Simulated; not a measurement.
Reactions of `[CH3][Al]([CH3])[O]B(O)O`.

Gas-phase electronic energies from the program, PBE0-D4/def2-TZVP geometries. CCSD(T)/CBS is the MP2 limit (def2-TZVPP, def2-QZVPP) plus CCSD(T) − MP2 in def2-TZVPP, frozen cores. This one scheme is used for every species. Functionals use def2-TZVPP. B3LYP here is the variant with VWN-RPA as its local correlation; programs differ in this. Elements past krypton have def2 core potentials. For Ge, Te outer-core shells are correlated without core-valence functions, which leaves a few kJ/mol of doubt a bond. Scalar relativity is left out up to krypton. One conformer a species, not always the lowest.

| reaction | CCSD(T)/CBS(def2) (kJ/mol) |
| --- | --- |
| `[CH3][Al]([CH3])[O]B(O)O` + NH₃ → `[CH3][Al]([CH3])[NH2]` + `OB(O)O` | 54 |
| `[CH3][Al]([CH3])[O]B(O)O` + `CC[TeH]` → `CC[Te]B(O)O` + `[CH3][Al]([CH3])[OH]` | ? |
| `[CH3][Al]([CH3])[O]B(O)O` + CH₃NH₂ → `NCB(O)O` + `[CH3][Al]([CH3])[OH]` | 117 |
| `[CH3][Al]([CH3])[O]B(O)O` + H–F → `[CH3][Al]([CH3])[F]` + `OB(O)O` | -44 |
| `[CH3][Al]([CH3])[O]B(O)O` + `[AlH2][Cl]` → `[CH3][Al]([CH3])[AlH][Cl]` + `OB(O)O` | 147 |
| `[CH3][Al]([CH3])[O]B(O)O` + `O=C/C=C\O` → `O[B-]1(O)OC=CC=[O+]1` + `[CH3][Al]([CH3])[OH]` | 45 |
| `[CH3][Al]([CH3])[O]B(O)O` + `[OH][GeH3]` → `OB(O)[O][GeH3]` + `[CH3][Al]([CH3])[OH]` | -3 |
| `[CH3][Al]([CH3])[O]B(O)O` + `O[SiH3]` → `OB(O)O[SiH3]` + `[CH3][Al]([CH3])[OH]` | ? |

(1) Fill in the missing values. (Best estimate.)

Largest T1 diagnostic: 0.018, for `O=C/C=C\O`.

Answers

(1) Computed: `[CH3][Al]([CH3])[O]B(O)O` + `CC[TeH]` → `CC[Te]B(O)O` + `[CH3][Al]([CH3])[OH]`: +88.8 kJ/mol; `[CH3][Al]([CH3])[O]B(O)O` + `O[SiH3]` → `OB(O)O[SiH3]` + `[CH3][Al]([CH3])[OH]`: +2.7 kJ/mol.

Wall-clock times of runs on species here (2 to 15 atoms): PBE0-D4/def2-TZVPP single point (19 runs), 0.15 to 7.5 s each on 2 to 4 threads, plus one NVIDIA H100 GPU for 3 of the runs; PBE0-D4/def2-TZVP vibrational analysis (13 runs), 1.2 s to 4.7 min each on 2 to 4 threads. They ran on various AMD EPYC, Arm Neoverse and Intel Xeon processors (where recorded). Some hosts and some GPUs were shared, so the times are rough. The program was a development build.
